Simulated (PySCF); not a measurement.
The aim was a calculation of O₂S, triplet, geometry from GFN2-xTB (a higher spin typed on purpose: for a closed-shell molecule this is an excited state) with HF/6-31G*, TDA (PySCF).

PySCF was given this input:
```python
from pyscf import gto, scf, tdscf

mol = gto.Mole()
mol.atom = '''
    O    -1.271535    0.423255   -0.005644
    S    -0.014197   -0.373744    0.018905
    O     1.299930    0.324234   -0.032166
'''
mol.basis = 'sto-3g'
mol.charge = 0
mol.spin = 2
mol.verbose = 4
mol.build()

mf = scf.UHF(mol)
mf.kernel()
td = mf.TDA()
td.nstates = 5
td.kernel()
td.analyze()
```

It wrote (shortened):

```
PySCF version 2.14.0

[INPUT] verbose = 4
[INPUT] num. atoms = 3
[INPUT] num. electrons = 32
[INPUT] charge = 0
[INPUT] spin (= nelec alpha-beta = 2S) = 2
[INPUT] symmetry False subgroup None
[INPUT] Mole.unit = angstrom
[INPUT] Symbol           X                Y                Z      unit          X                Y                Z       unit  Magmom
[INPUT]  1 O     -1.271535000000   0.423255000000  -0.005644000000 AA   -2.402852907799   0.799836030853  -0.010665614247 Bohr   0.0
[INPUT]  2 S     -0.014197000000  -0.373744000000   0.018905000000 AA   -0.026828441790  -0.706273800699   0.035725272385 Bohr   0.0
[INPUT]  3 O      1.299930000000   0.324234000000  -0.032166000000 AA    2.456511681106   0.612713460272  -0.060784930523 Bohr   0.0

nuclear repulsion = 104.148523122803
number of shells = 11
number of NR pGTOs = 57
number of NR cGTOs = 19
basis = sto-3g
ecp = {}

******** <class 'pyscf.scf.uhf.UHF'> ********
method = UHF
initial guess = minao
damping factor = 0
level_shift factor = 0
DIIS = <class 'pyscf.scf.diis.CDIIS'>
diis_start_cycle = 1
diis_space = 8
diis_damp = 0
SCF conv_tol = 1e-09
SCF conv_tol_grad = None
SCF max_cycles = 50
direct_scf = True
direct_scf_tol = 1e-13
number electrons alpha = 17  beta = 15
Set gradient conv threshold to 3.16228e-05
init E= -541.04563128121

cycle= 1 E= -540.460057766023  delta_E= 0.586  |g|= 0.412  |ddm|= 2.19
cycle= 2 E= -540.598446355845  delta_E= -0.138  |g|= 0.152  |ddm|= 0.898
cycle= 3 E= -540.615310308845  delta_E= -0.0169  |g|= 0.0367  |ddm|= 0.21
cycle= 4 E= -540.617976490187  delta_E= -0.00267  |g|= 0.0108  |ddm|= 0.127
cycle= 5 E= -540.618289408601  delta_E= -0.000313  |g|= 0.00376  |ddm|= 0.0457
cycle= 6 E= -540.618334951809  delta_E= -4.55e-05  |g|= 0.00121  |ddm|= 0.0195
cycle= 7 E= -540.618340108644  delta_E= -5.16e-06  |g|= 0.000364  |ddm|= 0.00617
cycle= 8 E= -540.618340562672  delta_E= -4.54e-07  |g|= 0.000113  |ddm|= 0.00201
cycle= 9 E= -540.618340596496  delta_E= -3.38e-08  |g|= 4.42e-05  |ddm|= 0.000505
cycle= 10 E= -540.618340601203  delta_E= -4.71e-09  |g|= 2.54e-05  |ddm|= 0.000208
cycle= 11 E= -540.618340601948  delta_E= -7.45e-10  |g|= 1.03e-05  |ddm|= 5.66e-05
Extra cycle  E= -540.61834060215  delta_E= -2.02e-10  |g|= 7.73e-06  |ddm|= 2.4e-05
converged SCF energy = -540.61834060215  <S^2> = 2.05894  2S+1 = 3.0390394

******** <class 'pyscf.tdscf.uhf.TDA'> for <class 'pyscf.scf.uhf.UHF'> ********
nstates = 5
deg_eia_thresh = 1.000e-03
wfnsym = None
conv_tol = 1e-05
eigh lindep = 1e-12
eigh level_shift = 0
eigh max_cycle = 100

Excitation energies (eV)
[1.22335117 3.86876763 5.89711169 6.19519873 6.72770879]

** Excitation energies and oscillator strengths **
Excited State   1:      1.22335 eV   1013.48 nm  f=0.0000
      15b ->   17b      0.99948
Excited State   2:      3.86877 eV    320.47 nm  f=0.0519
      15a ->   18a      0.15325
      11b ->   19b     -0.11745
      13b ->   16b     -0.54179
      13b ->   18b     -0.14137
      14b ->   17b      0.74055
      15b ->   16b     -0.21833
      15b ->   18b     -0.18395
Excited State   3:      5.89711 eV    210.25 nm  f=0.0031
      12b ->   16b      0.93490
      14b ->   19b      0.33176
Excited State   4:      6.19520 eV    200.13 nm  f=0.0922
      15a ->   18a     -0.25085
      16a ->   19a     -0.13771
      13b ->   16b     -0.80017
      14b ->   17b     -0.37208
      15b ->   16b      0.27080
      15b ->   18b      0.19892
Excited State   5:      6.72771 eV    184.29 nm  f=0.0011
      10b ->   16b     -0.18941
      11b ->   16b     -0.86998
      11b ->   18b     -0.10414
      12b ->   17b     -0.27941
      13b ->   19b     -0.16766
      15b ->   19b     -0.29099

** Transition electric dipole moments (AU) **
state          X           Y           Z        Dip. S.      Osc.
  1        -0.0000     -0.0000     -0.0000      0.0000      0.0000
  2        -0.7394      0.0285      0.0076      0.5475      0.0519
  3         0.0018      0.0074      0.1469      0.0216      0.0031
  4         0.7787     -0.0300     -0.0080      0.6074      0.0922
  5        -0.0032     -0.0813      0.0041      0.0066      0.0011

** Transition velocity dipole moments (imaginary part, AU) **
state          X           Y           Z        Dip. S.      Osc.
  1         0.0000      0.0000      0.0000      0.0000      0.0000
  2         0.1409     -0.0054     -0.0015      0.0199      0.0932
  3         0.0000      0.0001      0.0017      0.0000      0.0000
  4        -0.1068      0.0041      0.0011      0.0114      0.0335
  5         0.0041      0.1087     -0.0055      0.0119      0.0320

** Transition magnetic dipole moments (imaginary part, AU) **
state          X           Y           Z
  1         0.0045      0.1202     -0.0061
  2        -0.0123     -0.0502     -1.0023
  3         0.4945     -0.0190     -0.0051
  4        -0.0123     -0.0503     -1.0038
  5         0.0000      0.0000      0.0002
```

Task: Find the mistake and give the fix.

Result: A minimal basis was used for excited states. The run ends without an error and gives excitation energies of 1.22, 3.87, 5.90, 6.20, 6.73 eV, where the correct input gives 0.79, 0.88, 4.03, 4.34, 4.81 eV. The two lists do not match state by state: the two lowest 6-31G* roots (mainly 15b → 16b and 14b → 16b) have no counterpart among the five printed with STO-3G, whose first root (15b → 17b) is the fourth in 6-31G*. Mend: 6-31G*.
```diff
 '''
-mol.basis = 'sto-3g'
+mol.basis = '6-31g*'
 mol.charge = 0
```
